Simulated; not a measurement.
Input (PBE/def2-TZVP):

Input:
```yaml
crystal:
  periodic: [false, false, false]
  atoms:
    - {symbol: Sr, position_ang: [-0.00000000, -0.00000000, -0.42582728]}
    - {symbol: O, position_ang: [0.00000000, 0.00000000, 1.69169827]}
    - {symbol: H, position_ang: [0.00000000, 0.00000000, 2.64785055]}
basis:
  gaussian:
    orbitals: def2-TZVP
hamiltonian:
  xc: {name: PBE}
magnetization: {spin_polarized: true, initial_magnetization: 1}
relax: {f_tol: 0.003, max_steps: 100}
```

End of the output:

```
mean field -2898.62351984 eV, -106.5224495967 hartree, gradient 2.0e-5 eV, S^2 0.750280; 0 other end points of the search recorded, 0 dependent functions left out
the calculation of the forces begins
reference -2898.62356244 eV, -106.5224511622 hartree; 10, 9 occupied and 60, 61 virtual orbitals, 508 factors
relax step   3: F+E_penalty+E_count = -2898.62351984 eV  Δ(F+E_penalty+E_count) = -1.266e-4 eV  max|allowed force component| = 1.153e-3 eV/Å  Δτ_max = 0.0019 Å  (23 SCF iters, accepted)
integrals: 0.01 GiB planned
508 factors; their error is unknown
mean field: 0.17 GiB planned
mean field -2898.62351984 eV, -106.5224495967 hartree, gradient 2.1e-5 eV, S^2 0.750280; 1 other end points of the search recorded, 0 dependent functions left out
the calculation of the forces begins
reference -2898.62356244 eV, -106.5224511622 hartree; 10, 9 occupied and 60, 61 virtual orbitals, 508 factors
Total energy: -2898.62356244 eV, -106.5224511622 hartree
Atom 0 at    -0.000000    -0.000000    -0.421365 Å, force    -0.000000     0.000000     0.001153 eV/Å
Atom 1 at     0.000000     0.000000     1.685205 Å, force     0.000000     0.000000    -0.001143 eV/Å
Atom 2 at    -0.000000    -0.000000     2.649881 Å, force    -0.000000    -0.000000    -0.000010 eV/Å
Dipole moment:     0.000000    -0.000000    -0.265544 e Å
```
